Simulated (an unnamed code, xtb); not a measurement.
**Isomers of C5H6Cl2O in order of energy**

8 gas-phase structures of C5H6Cl2O, from a drawn sample of its isomers (lower ones may exist). Each was relaxed with GFN2-xTB; where two conformers were screened, the lower at r2SCAN-D4/def2-SVP is listed:

A. `ClC(Cl)[C@@H]1C=CCO1`, a singlet
B. `CC(=O)/C(Cl)=C(/C)Cl`, a singlet
C. `CCC(C=O)=C(Cl)Cl`, a singlet
D. `ClC(Cl)[C@@H]1CC=CO1`, a singlet
E. `O=C=C(Cl)CCCCl`, a singlet
F. `C/C(C=O)=C(\Cl)CCl`, a singlet
G. `O=C1CC[C@@H]1C(Cl)Cl`, a singlet
H. `ClC(Cl)C1=CCOC1`, a singlet

Problem. Which do you expect lowest at r2SCAN-D4/def2-SVP, and how would the others follow?

Solution. Calculated order at r2SCAN-D4/def2-SVP: B (0.0), F (3.8), C (3.9), G (4.3), D (6.2), E (10.0), A (10.2), H (12.8) kcal/mol. Less than 1 kcal/mol parts F and C; C and G; E and A, so the order within those pairs means little.

Energies above the lowest of each column, in kcal/mol; the last columns are at B3LYP-D3(BJ)/def2-SVP geometries and were run for some of them only (a dash: not run or not comparable):

| structure | GFN2-xTB | HF/STO-3G | r2SCAN-D4/def2-SVP | B3LYP-D3(BJ)/def2-SVP | CCSD(T)/def2-SVP + ΔMP2/def2-TZVPP |
| --- | --- | --- | --- | --- | --- |
| B | 2.0 | 24.8 | 0.0 | 0.0 | 0.0 |
| F | 13.5 | 27.0 | 3.8 | 2.4 | 0.4 |
| C | 10.5 | 29.8 | 3.9 | 3.7 | 2.9 |
| G | 2.5 | 4.8 | 4.3 | 5.3 | 2.9 |
| D | 0.0 | 0.0 | 6.2 | 7.4 | 3.1 |
| E | 11.0 | 26.0 | 10.0 | 9.0 | – |
| A | 5.8 | 4.9 | 10.2 | – | – |
| H | 4.8 | 3.7 | 12.8 | – | – |

CCSD(T)/def2-SVP + ΔMP2/def2-TZVPP puts B lowest of those it was run on, with F within 1 kcal/mol; GFN2-xTB picks D, HF/STO-3G picks D. Flexible structures stand in one conformer each, not always the lowest. Frequencies (GFN2-xTB) were run for B, C, D, F, G alone. The ΔMP2 step shifts differences by up to 3.9 kcal/mol, which makes them less sure. ΔMP2 is the change of the MP2 energy from the smaller to the larger basis.

Over these structures GFN2-xTB departs from r2SCAN-D4/def2-SVP by 5.0 kcal/mol on average once a common shift is removed. The r2SCAN-D4/def2-SVP energy: about 2.9 s on a shared host. (unnamed code, xtb 6.7.1.)

Hardware for the timed runs behind this: 4 threads of Arm Neoverse V1. The machines were shared with other jobs. The unnamed code was a development build.
